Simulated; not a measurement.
# Molecular dynamics of BClFH$_{4}$N

The input (input.yaml):

```yaml
crystal:
  periodic: [false, false, false]
  atoms:
    - { symbol: B, position_ang: [-0.006201, -0.418591, 0.003936] }
    - { symbol: F, position_ang: [-0.392205, 0.29465, 1.601407] }
    - { symbol: H, position_ang: [1.114348, -0.042364, -0.197987] }
    - { symbol: Cl, position_ang: [-1.30541, 0.077393, -1.126867] }
    - { symbol: "N", position_ang: [-0.193296, -1.757379, 0.67768] }
    - { symbol: H, position_ang: [-0.993043, -2.307922, 0.36874] }
    - { symbol: H, position_ang: [0.63429, -2.342786, 0.771648] }
    - { symbol: H, position_ang: [-0.430285, -0.782502, 1.664344] }
basis:
  gaussian: { orbitals: def2-SVP }
hamiltonian:
  xc: b3lyp
md:
  timestep: 0.5
  n_steps: 200
  ensemble: nve
  temperature: 100.0
  initial_velocities: maxwell_boltzmann
  seed: 2325
```

Run as:

```bash
$ dft run input.yaml --threads 1 --pin off --max-ram 2048MiB --backend cpu --events-out ev --progress --plain --runs-dir out
```

It starts at the highest image of a converged band, a first-order saddle point between two minima.

Output, in part (one step line in 4, the closing report, with atoms numbered from 0):

```
md step     0: t =     0.00 fs  T =   100.0 K  F+E_penalty+E_count = -17465.73332018 eV  E_kin = 0.077556 eV  conserved = -17465.65576418 eV  (25 SCF iters)
md step     4: t =     2.00 fs  T =    88.2 K  F+E_penalty+E_count = -17465.72411456 eV  E_kin = 0.068414 eV  conserved = -17465.65570019 eV  (24 SCF iters)
md step     8: t =     4.00 fs  T =    72.0 K  F+E_penalty+E_count = -17465.71150718 eV  E_kin = 0.055854 eV  conserved = -17465.65565284 eV  (23 SCF iters)
md step    12: t =     6.00 fs  T =    68.2 K  F+E_penalty+E_count = -17465.70847391 eV  E_kin = 0.052871 eV  conserved = -17465.65560257 eV  (24 SCF iters)
md step    16: t =     8.00 fs  T =    92.0 K  F+E_penalty+E_count = -17465.72696836 eV  E_kin = 0.071388 eV  conserved = -17465.65558013 eV  (31 SCF iters)
md step    20: t =    10.00 fs  T =   153.6 K  F+E_penalty+E_count = -17465.77465945 eV  E_kin = 0.119088 eV  conserved = -17465.65557173 eV  (31 SCF iters)
md step    24: t =    12.00 fs  T =   259.3 K  F+E_penalty+E_count = -17465.85686049 eV  E_kin = 0.201131 eV  conserved = -17465.65572981 eV  (30 SCF iters)
md step    28: t =    14.00 fs  T =   390.7 K  F+E_penalty+E_count = -17465.95877208 eV  E_kin = 0.303030 eV  conserved = -17465.65574183 eV  (30 SCF iters)
md step    32: t =    16.00 fs  T =   596.6 K  F+E_penalty+E_count = -17466.11838852 eV  E_kin = 0.462665 eV  conserved = -17465.65572366 eV  (30 SCF iters)
md step    36: t =    18.00 fs  T =   844.6 K  F+E_penalty+E_count = -17466.31143680 eV  E_kin = 0.655012 eV  conserved = -17465.65642474 eV  (30 SCF iters)
md step    40: t =    20.00 fs  T =  1025.6 K  F+E_penalty+E_count = -17466.45078696 eV  E_kin = 0.795378 eV  conserved = -17465.65540861 eV  (30 SCF iters)
md step    44: t =    22.00 fs  T =  1363.7 K  F+E_penalty+E_count = -17466.71399584 eV  E_kin = 1.057611 eV  conserved = -17465.65638475 eV  (30 SCF iters)
md step    48: t =    24.00 fs  T =  1621.4 K  F+E_penalty+E_count = -17466.91464024 eV  E_kin = 1.257463 eV  conserved = -17465.65717760 eV  (30 SCF iters)
md step    52: t =    26.00 fs  T =  1627.8 K  F+E_penalty+E_count = -17466.91974348 eV  E_kin = 1.262489 eV  conserved = -17465.65725400 eV  (29 SCF iters)
md step    56: t =    28.00 fs  T =  1343.2 K  F+E_penalty+E_count = -17466.69929288 eV  E_kin = 1.041745 eV  conserved = -17465.65754823 eV  (25 SCF iters)
md step    60: t =    30.00 fs  T =   866.2 K  F+E_penalty+E_count = -17466.32634806 eV  E_kin = 0.671825 eV  conserved = -17465.65452332 eV  (29 SCF iters)
md step    64: t =    32.00 fs  T =   961.6 K  F+E_penalty+E_count = -17466.40160916 eV  E_kin = 0.745783 eV  conserved = -17465.65582634 eV  (29 SCF iters)
md step    68: t =    34.00 fs  T =  1349.2 K  F+E_penalty+E_count = -17466.70347142 eV  E_kin = 1.046351 eV  conserved = -17465.65712017 eV  (29 SCF iters)
md step    72: t =    36.00 fs  T =  1588.1 K  F+E_penalty+E_count = -17466.88950636 eV  E_kin = 1.231682 eV  conserved = -17465.65782453 eV  (30 SCF iters)
md step    76: t =    38.00 fs  T =  1457.2 K  F+E_penalty+E_count = -17466.78693202 eV  E_kin = 1.130136 eV  conserved = -17465.65679651 eV  (29 SCF iters)
md step    80: t =    40.00 fs  T =  1153.3 K  F+E_penalty+E_count = -17466.55006567 eV  E_kin = 0.894467 eV  conserved = -17465.65559902 eV  (30 SCF iters)
md step    84: t =    42.00 fs  T =   981.6 K  F+E_penalty+E_count = -17466.41776856 eV  E_kin = 0.761308 eV  conserved = -17465.65646034 eV  (31 SCF iters)
md step    88: t =    44.00 fs  T =   823.9 K  F+E_penalty+E_count = -17466.29425055 eV  E_kin = 0.638991 eV  conserved = -17465.65525982 eV  (31 SCF iters)
md step    92: t =    46.00 fs  T =   863.3 K  F+E_penalty+E_count = -17466.32625613 eV  E_kin = 0.669541 eV  conserved = -17465.65671472 eV  (26 SCF iters)
md step    96: t =    48.00 fs  T =   834.8 K  F+E_penalty+E_count = -17466.30370278 eV  E_kin = 0.647467 eV  conserved = -17465.65623580 eV  (30 SCF iters)
md step   100: t =    50.00 fs  T =   787.8 K  F+E_penalty+E_count = -17466.26682135 eV  E_kin = 0.610951 eV  conserved = -17465.65587069 eV  (30 SCF iters)
md step   104: t =    52.00 fs  T =   820.3 K  F+E_penalty+E_count = -17466.29263138 eV  E_kin = 0.636220 eV  conserved = -17465.65641101 eV  (30 SCF iters)
md step   108: t =    54.00 fs  T =   874.6 K  F+E_penalty+E_count = -17466.33403493 eV  E_kin = 0.678337 eV  conserved = -17465.65569808 eV  (30 SCF iters)
md step   112: t =    56.00 fs  T =  1028.6 K  F+E_penalty+E_count = -17466.45485358 eV  E_kin = 0.797732 eV  conserved = -17465.65712160 eV  (30 SCF iters)
md step   116: t =    58.00 fs  T =   984.0 K  F+E_penalty+E_count = -17466.42005942 eV  E_kin = 0.763189 eV  conserved = -17465.65687021 eV  (30 SCF iters)
md step   120: t =    60.00 fs  T =   775.7 K  F+E_penalty+E_count = -17466.25811663 eV  E_kin = 0.601578 eV  conserved = -17465.65653877 eV  (30 SCF iters)
md step   124: t =    62.00 fs  T =   534.8 K  F+E_penalty+E_count = -17466.07071419 eV  E_kin = 0.414762 eV  conserved = -17465.65595246 eV  (30 SCF iters)
md step   128: t =    64.00 fs  T =   483.7 K  F+E_penalty+E_count = -17466.03056971 eV  E_kin = 0.375113 eV  conserved = -17465.65545720 eV  (26 SCF iters)
md step   132: t =    66.00 fs  T =   718.8 K  F+E_penalty+E_count = -17466.21412521 eV  E_kin = 0.557502 eV  conserved = -17465.65662284 eV  (30 SCF iters)
md step   136: t =    68.00 fs  T =   921.9 K  F+E_penalty+E_count = -17466.37192720 eV  E_kin = 0.714988 eV  conserved = -17465.65693875 eV  (30 SCF iters)
md step   140: t =    70.00 fs  T =   970.1 K  F+E_penalty+E_count = -17466.40917707 eV  E_kin = 0.752376 eV  conserved = -17465.65680126 eV  (30 SCF iters)
md step   144: t =    72.00 fs  T =   904.5 K  F+E_penalty+E_count = -17466.35782262 eV  E_kin = 0.701471 eV  conserved = -17465.65635141 eV  (30 SCF iters)
md step   148: t =    74.00 fs  T =   814.8 K  F+E_penalty+E_count = -17466.28854322 eV  E_kin = 0.631949 eV  conserved = -17465.65659412 eV  (29 SCF iters)
md step   152: t =    76.00 fs  T =   699.5 K  F+E_penalty+E_count = -17466.19884863 eV  E_kin = 0.542496 eV  conserved = -17465.65635305 eV  (29 SCF iters)
md step   156: t =    78.00 fs  T =   592.7 K  F+E_penalty+E_count = -17466.11593538 eV  E_kin = 0.459702 eV  conserved = -17465.65623289 eV  (30 SCF iters)
md step   160: t =    80.00 fs  T =   540.3 K  F+E_penalty+E_count = -17466.07508603 eV  E_kin = 0.419053 eV  conserved = -17465.65603352 eV  (30 SCF iters)
md step   164: t =    82.00 fs  T =   588.9 K  F+E_penalty+E_count = -17466.11316609 eV  E_kin = 0.456749 eV  conserved = -17465.65641670 eV  (29 SCF iters)
md step   168: t =    84.00 fs  T =   653.7 K  F+E_penalty+E_count = -17466.16296083 eV  E_kin = 0.506986 eV  conserved = -17465.65597532 eV  (29 SCF iters)
md step   172: t =    86.00 fs  T =   853.3 K  F+E_penalty+E_count = -17466.31812776 eV  E_kin = 0.661754 eV  conserved = -17465.65637419 eV  (30 SCF iters)
md step   176: t =    88.00 fs  T =  1072.4 K  F+E_penalty+E_count = -17466.48903320 eV  E_kin = 0.831677 eV  conserved = -17465.65735658 eV  (30 SCF iters)
md step   180: t =    90.00 fs  T =  1071.5 K  F+E_penalty+E_count = -17466.48755405 eV  E_kin = 0.830995 eV  conserved = -17465.65655866 eV  (30 SCF iters)
md step   184: t =    92.00 fs  T =  1049.1 K  F+E_penalty+E_count = -17466.47007468 eV  E_kin = 0.813639 eV  conserved = -17465.65643554 eV  (29 SCF iters)
md step   188: t =    94.00 fs  T =  1088.0 K  F+E_penalty+E_count = -17466.49981327 eV  E_kin = 0.843798 eV  conserved = -17465.65601484 eV  (30 SCF iters)
md step   192: t =    96.00 fs  T =  1244.0 K  F+E_penalty+E_count = -17466.62205212 eV  E_kin = 0.964770 eV  conserved = -17465.65728195 eV  (30 SCF iters)
md step   196: t =    98.00 fs  T =  1259.1 K  F+E_penalty+E_count = -17466.63296385 eV  E_kin = 0.976542 eV  conserved = -17465.65642166 eV  (30 SCF iters)
md step   200: t =   100.00 fs  T =  1288.4 K  F+E_penalty+E_count = -17466.65493153 eV  E_kin = 0.999233 eV  conserved = -17465.65569809 eV  (26 SCF iters)
Total energy: -17466.65513915 eV, -641.8877370395 hartree
Atom 0 at    -0.009621    -0.243128     0.235272 Å, force    -0.607145     0.756275     2.713587 eV/Å
Atom 1 at    -0.377918     0.445193     1.418336 Å, force    -0.817742    -0.737782    -0.198042 eV/Å
Atom 2 at     1.133732     0.047065     0.274055 Å, force     1.166947    -0.571773    -1.713296 eV/Å
Atom 3 at    -1.278791     0.035647    -1.055367 Å, force     0.210165     0.075183    -0.665332 eV/Å
Atom 4 at    -0.259294    -1.906295     0.597386 Å, force     0.003892    -0.390548    -2.108483 eV/Å
Atom 5 at    -1.150253    -2.084361     0.039293 Å, force     1.192962    -0.082190     1.057350 eV/Å
Atom 6 at     0.489177    -2.580397     0.275434 Å, force    -0.909731     0.950285     0.327479 eV/Å
Atom 7 at    -0.399026    -2.039502     1.588708 Å, force    -0.239346     0.000551     0.586737 eV/Å
Dipole moment:     0.110125    -1.245491     0.176880 e Å
```

All steps were run. The conserved energy stayed within 0.31 meV per atom of its start (net change 0.0083 meV per atom), so the integration is sound. The kinetic energy rose, since the run started high on the potential surface and went downhill. A run of 0.1 ps of so small a system gives no equilibrium averages. The orbitals stay closed-shell, which can raise the energy where a bond breaks towards radicals; this wasn't checked here.

Between its relaxed ends the band would form F2–H8 and break B1–F2, N5–H8. These pairs go: F2–H8 1.08 → 2.49 Å, B1–F2 1.79 → 1.42 Å, N5–H8 1.41 → 1.01 Å. In the last frame they stand as before the step (other bonds may differ from the relaxed reactants and products). It ends as one piece, BClFH4N. Pairs count as bonded within 1.25 times the sum of covalent radii (0.12 Å more for H–H).

Last frame:

```xyz
8
Properties=species:S:1:pos:R:3
B -0.010 -0.243 0.235
F -0.378 0.445 1.418
H 1.134 0.047 0.274
Cl -1.279 0.036 -1.055
N -0.259 -1.906 0.597
H -1.150 -2.084 0.039
H 0.489 -2.580 0.275
H -0.399 -2.039 1.589
```

The run took 3.2 min on 1 thread of AMD EPYC 9R45 96-Core Processor (Zen 5), with other jobs on the host, peak memory 0.16 GiB.
